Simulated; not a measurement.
Geometry optimisation, DFT PBEsol, scalar-relativistic, plane waves, PAW.

Input:

```yaml
crystal:
  lattice:
    - [11.518769, 0.0, 0.0]
    - [3.83959, 6.650365, 0.0]
    - [0.0, 0.0, 18.868765]
  atoms:
    - { symbol: H, position: [0.11111112, 0.16666666, 0.05299764] }
    - { symbol: H, position: [0.44444446, 0.16666666, 0.05299764] }
    - { symbol: H, position: [0.77777781, 0.16666666, 0.05299764] }
    - { symbol: H, position: [0.11111112, 0.66666663, 0.05299764] }
    - { symbol: H, position: [0.44444446, 0.66666663, 0.05299764] }
    - { symbol: H, position: [0.77777781, 0.66666663, 0.05299764] }
    - { symbol: Si, position: [0.11111112, 0.16666666, 0.1324941] }
    - { symbol: Si, position: [0.44444446, 0.16666666, 0.1324941] }
    - { symbol: Si, position: [0.77777781, 0.16666666, 0.1324941] }
    - { symbol: Si, position: [0.11111112, 0.66666663, 0.1324941] }
    - { symbol: Si, position: [0.44444446, 0.66666663, 0.1324941] }
    - { symbol: Si, position: [0.77777781, 0.66666663, 0.1324941] }
    - { symbol: Si, position: [-0.11111111, 0.33333332, 0.17403116] }
    - { symbol: Si, position: [0.22222223, 0.33333332, 0.17403116] }
    - { symbol: Si, position: [0.55555558, 0.33333332, 0.17403116] }
    - { symbol: Si, position: [-0.11111111, 0.83333329, 0.17403116] }
    - { symbol: Si, position: [0.22222223, 0.83333329, 0.17403116] }
    - { symbol: Si, position: [0.55555558, 0.83333329, 0.17403116] }
    - { symbol: Si, position: [-0.11111111, 0.33333332, 0.29864233] }
    - { symbol: Si, position: [0.22222223, 0.33333332, 0.29864233] }
    - { symbol: Si, position: [0.55555558, 0.33333332, 0.29864233] }
    - { symbol: Si, position: [-0.11111111, 0.83333329, 0.29864233] }
    - { symbol: Si, position: [0.22222223, 0.83333329, 0.29864233] }
    - { symbol: Si, position: [0.55555558, 0.83333329, 0.29864233] }
    - { symbol: Si, position: [0.0, 0.0, 0.34017939] }
    - { symbol: Si, position: [0.33333335, 0.0, 0.34017939] }
    - { symbol: Si, position: [0.66666669, 0.0, 0.34017939] }
    - { symbol: Si, position: [0.0, 0.49999997, 0.34017939] }
    - { symbol: Si, position: [0.33333335, 0.49999997, 0.34017939] }
    - { symbol: Si, position: [0.66666669, 0.49999997, 0.34017939] }
    - { symbol: H, position: [0.66666669, 0.0, 0.41702597] }
    - { symbol: H, position: [0.0, 0.49999997, 0.41702597] }
    - { symbol: H, position: [0.33333335, 0.49999997, 0.41702597] }
    - { symbol: H, position: [0.66666669, 0.49999997, 0.41702597] }
    - { symbol: O, position: [0.53753579, -0.31903839, 0.4005967], spin: 1.0 }
magnetization:
  spin_polarized: true
basis:
  ecutwfc: 420.0
kpoints:
  mp_grid: { grid: [2, 2, 1] }
hamiltonian:
  xc: pbesol
  pseudopotentials: { kind: paw, paw: { folder: soft_1 } }
scf:
  occupations: { method: gaussian, width: 0.02 }
  lower_state_search: "off"
relax:
  f_tol: 0.03
  max_steps: 60
  adjacent_minimum: "off"
  constraints: [{ sites: [0, 1, 2, 3, 4, 5, 6, 7, 8, 9, 10, 11] }]
```

Command:

```bash
$ dft run input.yaml --threads 4 --pin off --max-ram 10240MiB --backend cpu --events-out ev --progress --plain --runs-dir out
```

Problem. Where does it end, and by what steps?

Solution. The run converged. Limits of this set-up: coarse k mesh, thin slab, slab without dipole correction, PAW files made for another functional. After 13 steps the energy has fallen by 3.710 eV; O35 moved furthest, 1.21 Å. Parted: Si19–Si30 (2.35 → 3.05 Å). Joined: Si26–O35 (2.66 → 1.71 Å).

| step | energy less start (eV) | largest force component (eV/Å) | accepted |
| --- | --- | --- | --- |
| 0 | 0.0000 | 2.363 | yes |
| 1 | -0.4756 | 0.929 | yes |
| 2 | -0.9432 | 1.348 | yes |
| 3 | -1.6705 | 2.008 | yes |
| 4 | -2.3895 | 1.520 | yes |
| 5 | -2.8758 | 1.260 | yes |
| 6 | -3.3058 | 0.914 | yes |
| 7 | -3.5723 | 0.480 | yes |
| 8 | -3.6678 | 0.550 | yes |
| 9 | -3.6245 | 0.381 | no |
| 10 | -3.7046 | 0.139 | yes |
| 11 | -3.7073 | 0.119 | yes |
| 12 | -3.7083 | 0.057 | yes |
| 13 | -3.7103 | 0.026 | yes |

```xyz
35
Lattice="11.5188 0.0000 0.0000 3.8396 6.6504 0.0000 0.0000 0.0000 18.8688" Properties=species:S:1:pos:R:3
H 1.920 1.108 1.000
H 5.759 1.108 1.000
H 9.599 1.108 1.000
H 3.840 4.434 1.000
H 7.679 4.434 1.000
H 11.519 4.434 1.000
Si 1.920 1.108 2.500
Si 5.759 1.108 2.500
Si 9.599 1.108 2.500
Si 3.840 4.434 2.500
Si 7.679 4.434 2.500
Si 11.519 4.434 2.500
Si -0.013 2.207 3.310
Si 3.831 2.187 3.336
Si 7.690 2.247 3.322
Si 1.910 5.549 3.231
Si 5.745 5.546 3.214
Si 9.623 5.537 3.158
Si -0.296 2.518 5.668
Si 3.720 2.149 5.742
Si 7.723 2.499 5.697
Si 1.945 5.613 5.570
Si 5.739 5.520 5.554
Si 9.817 5.748 5.428
Si 0.036 0.245 5.716
Si 3.907 -0.188 6.262
Si 7.804 0.245 6.349
Si 1.807 3.384 6.358
Si 5.621 3.323 6.390
Si 8.972 4.175 6.899
H 7.704 0.060 7.841
H 1.796 3.467 7.864
H 5.676 3.444 7.891
H 9.685 3.543 8.056
O 4.164 -1.218 7.604
```

Whether the end is a true minimum wasn't checked by a vibrational analysis.

Run time: 6.2 min on 4 threads of Arm Neoverse V2, on a shared host, peak memory 3.3 GiB.
